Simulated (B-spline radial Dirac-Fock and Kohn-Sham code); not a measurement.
Model: ΔSCF Dirac-Fock with Breit, self-energy and vacuum polarisation, finite nucleus, configuration average. Program: a radial atomic solver. Free atoms and ions in their tabulated ground configurations, energies from the vacuum level.

Problem. Order these levels by binding energy, lowest first.
A. Ce⁶⁺ 2s
B. Pm⁵⁺ 2s
C. Cd⁵⁺ 2s
D. Cf⁷⁺ 3p3/2
E. Nd 2p3/2
F. Am⁷⁺ 3d3/2

Solution. C (4114.2 eV), F (4210.7 eV), D (5249.2 eV), E (6213.3 eV), A (6647.7 eV), B (7512.7 eV).

Values without a named source are computed, but for edge energies of neutral atoms, which are taken from tables.
